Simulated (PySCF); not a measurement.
Al(H)2(F)(NH3) (AlFH5N), SMILES N.[F][AlH2] (of its parts, which are bonded in the computed structure), neutral, multiplicity 1.

The structure is a stationary point at B3LYP-D3(BJ)/def2-TZVP.

Method: TDDFT-B3LYP/def2-SVPD in PySCF.

Vertical excitations. The molecule is in vacuum. State labels are in the subgroup Cs.

List the lowest excited states. (The exact figures need the calculation; the answer reports its results.)


```json
[
 {"state": "S1", "symmetry": "A\"", "energy (eV)": "5.76", "λ (nm)": "215", "f": "0.004", "main pairs": "HOMO→LUMO 99 %"},
 {"state": "S2", "symmetry": "A\"", "energy (eV)": "6.89", "λ (nm)": "180", "f": "0.005", "main pairs": "HOMO→LUMO+1 98 %"},
 {"state": "S3", "symmetry": "A'", "energy (eV)": "7.17", "λ (nm)": "173", "f": "0.105", "main pairs": "HOMO−1→LUMO 99 %"},
 {"state": "S4", "symmetry": "A\"", "energy (eV)": "7.53", "λ (nm)": "165", "f": "0.000", "main pairs": "HOMO→LUMO+2 98 %"},
 {"state": "S5", "symmetry": "A'", "energy (eV)": "7.87", "λ (nm)": "158", "f": "0.003", "main pairs": "HOMO→LUMO+3 99 %"},
 {"state": "S6", "symmetry": "A\"", "energy (eV)": "7.90", "λ (nm)": "157", "f": "0.229", "main pairs": "HOMO→LUMO+4 96 %"},
 {"state": "S7", "symmetry": "A\"", "energy (eV)": "8.23", "λ (nm)": "151", "f": "0.047", "main pairs": "HOMO→LUMO+5 95 %"},
 {"state": "S8", "symmetry": "A'", "energy (eV)": "8.39", "λ (nm)": "148", "f": "0.055", "main pairs": "HOMO−1→LUMO+1 67 %, HOMO−2→LUMO 29 %"},
 {"state": "S9", "symmetry": "A'", "energy (eV)": "8.51", "λ (nm)": "146", "f": "0.035", "main pairs": "HOMO−2→LUMO 67 %, HOMO−1→LUMO+1 24 %"},
 {"state": "S10", "symmetry": "A\"", "energy (eV)": "8.56", "λ (nm)": "145", "f": "0.005", "main pairs": "HOMO−3→LUMO 99 %"},
 {"state": "T1", "symmetry": "A\"", "energy (eV)": "5.62", "λ (nm)": "221", "f": "0", "main pairs": "HOMO→LUMO 96 %"},
 {"state": "T2", "symmetry": "A\"", "energy (eV)": "6.52", "λ (nm)": "190", "f": "0", "main pairs": "HOMO→LUMO+1 92 %"},
 {"state": "T3", "symmetry": "A'", "energy (eV)": "6.85", "λ (nm)": "181", "f": "0", "main pairs": "HOMO−1→LUMO 94 %"},
 {"state": "T4", "symmetry": "A\"", "energy (eV)": "6.97", "λ (nm)": "178", "f": "0", "main pairs": "HOMO→LUMO+2 68 %, HOMO→LUMO+4 19 %"}
]
```
Triplets are in the Tamm–Dancoff approximation, which puts them higher than full response would, so one can lie above its singlet here.
